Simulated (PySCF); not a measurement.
**Ionisation energy of Np⁵⁵⁺ by level of theory**

Np⁵⁵⁺ [Kr] 4d2 (3F) → Np⁵⁶⁺ [Kr] 4d1 (2D), as a difference of total energies. Calculation: PySCF 2.14, in an uncontracted even-tempered set (18 s from 8 bohr⁻², ratio 2.5; 14 p from 10 bohr⁻², ratio 2.5; 8 d from 10 bohr⁻², ratio 2.5; 4 f from 42 bohr⁻², ratio 2.7; 3 g from 63 bohr⁻², ratio 2.7); the spin-free X2C one-electron Hamiltonian (Gaussian nucleus). Correlated levels: outer shells: [Ar] 3d10 frozen; virtual orbitals above 40 to 60 times the deepest correlated orbital energy dropped. The calculations carry no spin-orbit coupling.

```
                method  ionisation energy (eV)
                   UHF                  3303.5
                   LDA                  3304.9
                   PBE                  3305.3
                  PBE0                  3305.3
                r2SCAN                  3305.1
    MP2 (outer shells)                  3303.1
SCS-MP2 (outer shells)                  3303.1
```

Spin-orbit coupling is strong in these open shells (close to jj coupling). The scalar numbers leave it out and a first-order estimate fails, so it can dominate the gap to the real levels.

Breit and QED terms and the two-electron picture change are absent.

For comparison: 3338 ± 5 eV (theoretical estimate listed by NIST; NIST Atomic Spectra Database, ionization energies).
